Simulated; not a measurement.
Consider the cleavage of the Si–Si bond: `[SiH3][SiH2][SiH2][SiH2][GeH3]` + `CSBO` → `CSBO[SiH3]` + `[SiH3][SiH2][SiH2][GeH3]`.

Program: an electronic-structure code. Geometries: PBE0-D4/def2-TZVP. ΔE: electronic, gas phase. CCSD(T)/CBS is the MP2 limit (def2-TZVPP, def2-QZVPP) plus CCSD(T) − MP2 in def2-TZVPP, frozen cores. DFT in def2-TZVPP. B3LYP here is the variant with VWN-RPA as its local correlation; programs differ in this. For Ge outer-core shells are correlated without core-valence functions, which leaves a few kJ/mol of doubt a bond. Scalar relativity is left out up to krypton. Each species was taken in one conformer, which may not be the lowest.

Question: Is it downhill or uphill in electronic energy at CCSD(T)/CBS, and by how much? (An estimate is asked.)

Answer: The calculation gave: Downhill: ΔE = -78.1 kJ/mol.

Question: What do these levels give: PBE-D4, revPBE-D4, r2SCAN0-D4, CAM-B3LYP-D4, PBE0, B3LYP, r2SCAN0, LC-ωPBE, RPA@PBE/def2-TZVPP, SCS-MP2/def2-TZVPP, CCSD/def2-TZVPP, MP2/CBS(def2)? (An estimate is asked.)

Answer: The calculation gave: PBE-D4 -52.6, revPBE-D4 -54.1, r2SCAN0-D4 -73.4, CAM-B3LYP-D4 -84.4, PBE0 -62.6, B3LYP -83.8, r2SCAN0 -75.1, LC-ωPBE -69.9, RPA@PBE/def2-TZVPP -80.0, SCS-MP2/def2-TZVPP -89.7, CCSD/def2-TZVPP -81.7, MP2/CBS(def2) -83.6 kJ/mol.

Largest T1 diagnostic among the species: 0.013.

The D4 term adds +5.7 kJ/mol with B3LYP and +3.6 kJ/mol with PBE0; it sums over pairs of atoms, weighted by their polarisabilities, and B3LYP, whose exchange is more repulsive, gets the larger term. In def2-TZVPP, CCSD(T) changes the Hartree–Fock value by +30.5 kJ/mol (the triples alone add +3.9 kJ/mol) and MP2 changes it by +24.9 kJ/mol.

Wall times of runs on species here (9 to 17 atoms): revPBE-D4/def2-TZVPP single point (4 runs), 1.8 to 2.5 s each on 2 to 8 threads, plus one NVIDIA H100 GPU for one of the runs; PBE0-D4/def2-TZVP vibrational analysis (3 runs), 1.7 to 2.9 min each on 2 to 8 threads. They ran on Arm Neoverse V1 or Arm Neoverse V2 (where recorded). Some hosts and some GPUs were shared with other jobs. The program was a development build.
